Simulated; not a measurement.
Rf I, 104 electrons, occupied as [Rn] 5f14 6d2 7s2 (the NIST ground configuration). All-electron calculation, Dirac Kohn-Sham, PBE, spin-unpolarised, spherical densities, point nucleus; open shells fill j = l - 1/2 first. Program: a radial shooting solver on a logarithmic mesh with Libxc functionals.

Normalised radial functions P(r) = r R(r) (large component), r in bohr:

| r | 5f5/2 | 6d3/2 | 6d5/2 |
|---|---|---|---|
| 0.001743 | 0.0000 | 0.0001 | 0.0000 |
| 0.002045 | 0.0000 | 0.0002 | 0.0000 |
| 0.0024 | 0.0000 | 0.0002 | 0.0001 |
| 0.002817 | 0.0000 | 0.0003 | 0.0001 |
| 0.003305 | 0.0000 | 0.0005 | 0.0002 |
| 0.003879 | 0.0000 | 0.0007 | 0.0003 |
| 0.004552 | 0.0000 | 0.0010 | 0.0004 |
| 0.005342 | 0.0000 | 0.0014 | 0.0006 |
| 0.006219 | 0.0001 | 0.0020 | 0.0010 |
| 0.007298 | 0.0001 | 0.0028 | 0.0015 |
| 0.008564 | 0.0002 | 0.0041 | 0.0023 |
| 0.01005 | 0.0004 | 0.0059 | 0.0034 |
| 0.01179 | 0.0007 | 0.0084 | 0.0052 |
| 0.01384 | 0.0012 | 0.0119 | 0.0077 |
| 0.01624 | 0.0020 | 0.0168 | 0.0112 |
| 0.01906 | 0.0034 | 0.0234 | 0.0162 |
| 0.02237 | 0.0058 | 0.0322 | 0.0231 |
| 0.02625 | 0.0097 | 0.0435 | 0.0322 |
| 0.0308 | 0.0160 | 0.0576 | 0.0439 |
| 0.03614 | 0.0261 | 0.0742 | 0.0581 |
| 0.04242 | 0.0417 | 0.0925 | 0.0744 |
| 0.04978 | 0.0653 | 0.1106 | 0.0913 |
| 0.05841 | 0.0998 | 0.1253 | 0.1065 |
| 0.06855 | 0.1482 | 0.1322 | 0.1160 |
| 0.08044 | 0.2127 | 0.1260 | 0.1151 |
| 0.0944 | 0.2937 | 0.1016 | 0.0988 |
| 0.1108 | 0.3874 | 0.0565 | 0.0639 |
| 0.13 | 0.4842 | -0.0071 | 0.0111 |
| 0.1526 | 0.5673 | -0.0795 | -0.0530 |
| 0.179 | 0.6134 | -0.1439 | -0.1144 |
| 0.2101 | 0.5961 | -0.1792 | -0.1545 |
| 0.2465 | 0.4929 | -0.1664 | -0.1549 |
| 0.2893 | 0.2939 | -0.0981 | -0.1059 |
| 0.3395 | 0.0100 | 0.0147 | -0.0131 |
| 0.3984 | -0.3244 | 0.1418 | 0.1002 |
| 0.4676 | -0.6565 | 0.2412 | 0.1980 |
| 0.5487 | -0.9279 | 0.2742 | 0.2440 |
| 0.6439 | -1.0923 | 0.2207 | 0.2160 |
| 0.7556 | -1.1326 | 0.0881 | 0.1149 |
| 0.8867 | -1.0629 | -0.0932 | -0.0371 |
| 1.032 | -0.9262 | -0.2751 | -0.1988 |
| 1.211 | -0.7460 | -0.4431 | -0.3573 |
| 1.422 | -0.5617 | -0.5645 | -0.4814 |
| 1.668 | -0.3965 | -0.6300 | -0.5600 |
| 1.958 | -0.2625 | -0.6426 | -0.5925 |
| 2.297 | -0.1628 | -0.6127 | -0.5858 |
| 2.696 | -0.0942 | -0.5535 | -0.5498 |
| 3.164 | -0.0506 | -0.4763 | -0.4932 |
| 3.713 | -0.0248 | -0.3899 | -0.4229 |
| 4.357 | -0.0110 | -0.3022 | -0.3453 |
| 5.113 | -0.0043 | -0.2209 | -0.2680 |
| 6 | -0.0014 | -0.1520 | -0.1977 |
| 7.041 | -0.0004 | -0.0976 | -0.1376 |
| 8.263 | -0.0001 | -0.0575 | -0.0890 |
| 9.697 | 0.0000 | -0.0306 | -0.0528 |
| 11.38 | 0.0000 | -0.0145 | -0.0284 |

5f5/2: eigenvalue -18.160 eV, 1 radial node at r = 0.341 bohr, <r> = 0.931 bohr, 90 % of the charge inside 1.46 bohr. 6d3/2: eigenvalue -2.386 eV, 3 radial nodes at r = 0.128, 0.333, 0.819 bohr, <r> = 2.72 bohr, 90 % of the charge inside 4.46 bohr. 6d5/2 (empty): eigenvalue -1.554 eV, 3 radial nodes at r = 0.134, 0.346, 0.855 bohr, <r> = 3.09 bohr, 90 % of the charge inside 5.16 bohr.

Time and hardware: the run behind this needed 0.48 s on one thread (processor not recorded).
